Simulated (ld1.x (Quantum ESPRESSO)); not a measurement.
PBE ultrasoft dataset for Au, non-relativistic all-electron reference.

| Quantity | Value |
| --- | --- |
| Element | Au (Z = 79) |
| Generator | ld1.x (Quantum ESPRESSO) 7.5 |
| Type | ultrasoft |
| Functional | PBE |
| Relativity | non-relativistic |
| Frozen core | [Kr] 4d10 |
| Valence charge | 33 |
| Reference configuration | 4f14 5s2 5p6 5d8 6s0 6p0 (charge +3) |
| Partial waves | 5s (bound): rcut 1.50, rcutus 1.90 bohr; 6s (bound, empty): rcut 1.50, rcutus 1.90 bohr; 5p (bound): rcut 1.55, rcutus 2.10 bohr; 6p (bound, empty): rcut 1.55, rcutus 2.10 bohr; 5d (bound): rcut 1.55, rcutus 1.70 bohr; 5d channel at -1.9 Ry: rcut 1.55, rcutus 1.70 bohr; 4f (bound): rcut 0.40, rcutus 0.45 bohr; 4f channel at -9.25 Ry: rcut 0.40, rcutus 0.45 bohr |
| Local potential | all-electron potential smoothed inside 1.15 bohr (lloc = -2) |
| Core correction | none |
| Augmentation charge | PSQ, inside the norm-conserving radii |

All-electron outer shells of the reference configuration (PBE, non-relativistic, ld1.x):

| shell | level (eV) | outermost node (bohr) | outermost maximum (bohr) |
| --- | --- | --- | --- |
| 4p | -542.59 | 0.23 | 0.42 |
| 4d | -366.61 | 0.20 | 0.41 |
| 4f | -130.87 | – | 0.37 |
| 5s | -120.31 | 0.53 | 0.93 |
| 5p | -89.74 | 0.54 | 0.99 |
| 5d | -41.65 | 0.56 | 1.17 |
| 6s | -29.44 | 1.21 | 2.27 |
| 6p | -22.68 | 1.32 | 2.60 |

**Question.** Does the generator finish with these settings?

**Answer.** No. ld1.x (Quantum ESPRESSO) 7.5 stopped with "run_pseudo: Errors in PS-KS equation": the pseudo-atom solver did not find the valence states with the expected number of nodes, which is the usual sign of a ghost state.

Run time: the calculation behind this lasted 0.44 s of wall time on one thread (processor not recorded).
